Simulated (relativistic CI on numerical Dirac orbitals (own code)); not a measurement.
## Fl XCIII: q coefficients and field-shift factors

Calculated at this level of theory: Dirac-Coulomb-Breit CI, separate exchange-only KLI orbitals for each configuration, derivatives by finite differences, unscaled Slater integrals, QED left out (own radial code, finite nucleus).

CI space (outside the closed core [Ne] 3s2): 3p6 3d4, 3p5 3d5, 3p4 3d6, 3p6 3d3 4p, 3p6 3d2 4s2, 3p6 3d2 4s 4p. Levels of other configurations are missing.

With x = (α/α₀)² − 1 an excitation energy changes as ω = ω₀ + qx; K = 2q/ω₀ is the relative enhancement. Terms are leading LS components, so labels can repeat. The field-shift factor is F = δν/δ⟨r²⟩ for the transition from the lowest level.

Lowest level 3p6 3d4 3P_0.

```csv
Level,ω₀ (cm⁻¹),q (cm⁻¹),K,F (GHz/fm²)
3p6 3d4 5D_1,4274042,4.614e+06,2.16,1420
3p6 3d4 1G_4,4400766,4.551e+06,2.07,1420
3p6 3d4 1D_2,4496032,4.598e+06,2.05,1430
3p6 3d4 3F_3,4534463,4.594e+06,2.03,1440
3p6 3d4 5D_2,8652023,9.231e+06,2.13,2850
3p6 3d4 5D_0,8676666,9.25e+06,2.13,2860
3p6 3d4 3H_4,8681709,9.191e+06,2.12,2850
3p6 3d4 5D_3,8731127,9.219e+06,2.11,2850
3p6 3d4 3H_5,8732283,9.155e+06,2.1,2850
3p6 3d4 1I_6,8746448,9.113e+06,2.08,2840
3p5 3d5 3F°_4,8782935,5.151e+06,1.17,2600
3p6 3d4 3F_3,8868901,9.194e+06,2.07,2860
3p6 3d4 3G_4,8872868,9.168e+06,2.07,2860
```

At this charge energies of transitions that change n are usually good to better than 1 %, and those within a shell (Δn = 0) to a few per cent.
